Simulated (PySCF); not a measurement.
Si(H)2(NCO)(OMe) (C2H5NO2Si), SMILES CO[SiH2]N=C=O. Atoms are numbered in the order given.

```xyz
11

Si     0.7872    -0.5322     0.0000
N      0.2930     1.1088     0.0000
C     -0.1648     2.2171     0.0000
O     -0.5953     3.3059     0.0000
O     -0.5923    -1.4485     0.0000
C     -0.6336    -2.8579     0.0000
H      1.5995    -0.7879     1.2206
H      1.5995    -0.7879    -1.2206
H     -0.1460    -3.2862    -0.8959
H     -1.6869    -3.1773     0.0000
H     -0.1460    -3.2862     0.8959
```
Charge 0, spin multiplicity 1.

Geometry: B3LYP-D3(BJ)/def2-SVP. One conformer was computed; it need not be the lowest.

All values below come from HF/def2-TZVP in PySCF.

ESP charges are fitted to the potential on shells at 1.4 to 2.0 van der Waals radii. Atomic charges (e):

```csv
atom,IAO,ESP fit,meta-Löwdin,Löwdin,Mulliken
Si1,1.35,0.71,1.18,0.22,0.70
N2,-0.70,-0.59,-0.61,0.04,-0.54
C3,0.71,0.75,0.66,-0.25,0.63
O4,-0.47,-0.45,-0.45,0.12,-0.39
O5,-0.73,-0.31,-0.70,0.00,-0.49
C6,-0.11,-0.28,-0.02,-0.32,-0.11
H7,-0.21,-0.11,-0.17,-0.05,-0.06
H8,-0.21,-0.11,-0.17,-0.05,-0.06
H9,0.11,0.12,0.08,0.10,0.10
H10,0.14,0.14,0.11,0.11,0.12
H11,0.11,0.12,0.08,0.10,0.10
```

Computed Mayer and Wiberg (Löwdin basis) orders of the bonds:
```csv
bond,Mayer,Wiberg
Si1–N2,1.01,1.28
N2–C3,2.07,2.50
C3–O4,2.03,2.82
Si1–O5,1.08,1.51
O5–C6,0.89,1.51
Si1–H7,0.96,0.94
Si1–H8,0.96,0.94
C6–H9,0.99,0.95
C6–H10,0.99,0.94
C6–H11,0.99,0.95
```
